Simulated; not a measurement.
The gradient vanishes at this geometry of GeH3 (point group D3h).

```xyz
4

Ge     0.0000     0.0000     0.0000
H      1.5276     0.0000     0.0000
H     -0.7638     1.3229     0.0000
H     -0.7638    -1.3229     0.0000
```
Charge 0, spin multiplicity 2.

**Question.** Minimum or saddle, according to PBE-D3(BJ)/def2-TZVP, unrestricted?

**Answer.** First-order saddle, 621i cm⁻¹. Vibrational wavenumbers (cm⁻¹): 621i, 804, 804, 2142, 2186, 2186. The lowest imaginary mode moves mainly H2, H3, H4. Stepping along it and relaxing lowers the energy by 19.12 kJ/mol: the bonds are kept, in a shape that is pyramidal, angles summing to 333° (that point against this one: sorted bond angles differing by up to 9°), and the point group is then C3v (minimum). The finite-difference Hessian keeps the D3 coordination weights fixed. At the final point <S²> = 0.75.
